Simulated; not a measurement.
Reactions of FH2InO, SMILES `[OH][InH][F]`.

Isolated molecules relaxed with PBE0-D4/def2-TZVP; ΔE leaves out vibrations. CCSD(T)/CBS is the MP2 limit (def2-TZVPP, def2-QZVPP) plus CCSD(T) − MP2 in def2-TZVPP, frozen cores. This one scheme is used for every species, atoms too. DFT in def2-TZVPP. No spin–orbit coupling; open shells (•) take unrestricted orbitals. Spin–orbit coupling would lower the free atoms: a little for F. def2 core potentials past Kr. For Ge, I, In, Zr outer-core shells are correlated without core-valence functions, so the limit isn't a true one: a few kJ/mol of doubt a bond, and 10 to 20 or more in all where bonds break to atoms. Scalar relativity is left out up to krypton. One conformer a species, not always the lowest.

| reaction | ωB97X-V (kJ/mol) | B2PLYP (kJ/mol) | r2SCAN-D4 (kJ/mol) | CCSD/CBS(def2) (kJ/mol) | CCSD(T)/CBS(def2) (kJ/mol) |
| --- | --- | --- | --- | --- | --- |
| `[OH][InH][F]` + `F[SiH](S)I` → `[OH][In]([F])[SH]` + `F[SiH2]I` | -19 | -25 | -17 | -23 | -22 |
| `[OH][InH][F]` + `CC(C)OBS` → `CC(C)[O][InH][F]` + `OBS` | 12 | 13 | 8 | 9 | 8 |
| `[OH][InH][F]` + `FB[CH2][GeH3]` → `[F][InH][GeH3]` + `OCBF` | 69 | 73 | 70 | 76 | 80 |
| `[OH][InH][F]` + `C[N](C)[Zr]([I])([N](C)C)[N](C)C` → `[F][InH][I]` + `C[N](C)[Zr]([OH])([N](C)C)[N](C)C` | -54 | -50 | -49 | -51 | -43 |
| `[OH][InH][F]` + F• → `[O][InH][F]`• + H–F | -75 | -72 | -81 | -71 | -72 |
| `[OH][InH][F]` + `[CH3][Al]([OH])[SH]` → `[F][InH][SH]` + `[CH3][Al]([OH])[OH]` | -87 | -91 | -88 | -89 | -86 |
| `[OH][InH][F]` + H–F → `[F][InH][F]` + H₂O | -38 | -34 | -37 | -32 | -30 |
| `[OH][InH][F]` + `F[C](F)F`• → `[OH][In][F]`• + `FC(F)F` | -166 | -177 | -168 | -172 | -173 |
| `[OH][InH][F]` + `BN[SiH3]` → `[OH][InH][NH][SiH3]` + `BF` | 35 | 33 | 38 | 28 | 28 |
| `[OH][InH][F]` + `N#CO` → `N#C[O][InH][F]` + H₂O | -38 | -38 | -40 | -40 | -40 |

Largest T1 diagnostic: 0.021, for `[OH][In][F]`•.

Wall-clock times of runs on species here (2 to 30 atoms): PBE0-D4/def2-TZVPP single point (28 runs), 0.15 to 25 s each on 2 to 11 threads, plus one NVIDIA H100 GPU for 4 of the runs; PBE0-D4/def2-TZVP vibrational analysis (21 runs), 0.8 s to 3.1 min each on 2 to 4 threads. They ran on various AMD EPYC, Arm Neoverse and Intel Xeon processors (where recorded). Some hosts and some GPUs were shared, and the program was a development build.
